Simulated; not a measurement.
The gradient vanishes at this geometry of CH4BN.

```xyz
7

C      0.3550    -0.2688     0.1476
B     -1.0838     0.1108    -0.3474
N      1.2329     0.6702     0.2794
H      0.6093    -1.3229     0.3787
H     -1.3235     1.2600    -0.5879
H     -1.9260    -0.7366    -0.4815
H      2.1362     0.2872     0.6111
```
Charge 0, spin multiplicity 1.

**Question.** A frequency calculation with PBE/def2-TZVP, restricted as run follows. What does it show?

**Answer.** First-order saddle, 96i cm⁻¹. Vibrational wavenumbers (cm⁻¹): 96i, 393, 584, 820, 941, 1010, 1126, 1184, 1215, 1380, 1586, 2542, 2637, 2903, 3267. The lowest imaginary mode moves mainly H6, H5. Stepping along it and relaxing lowers the energy by 0.005 eV: the bonds are kept (that point against this one: another conformation, H–B–C–N torsions 35/143° against 0/180°), and the point group is then C1 (minimum). Another start of this set ends 2.36 eV lower than the final point (CB=N; C3v).
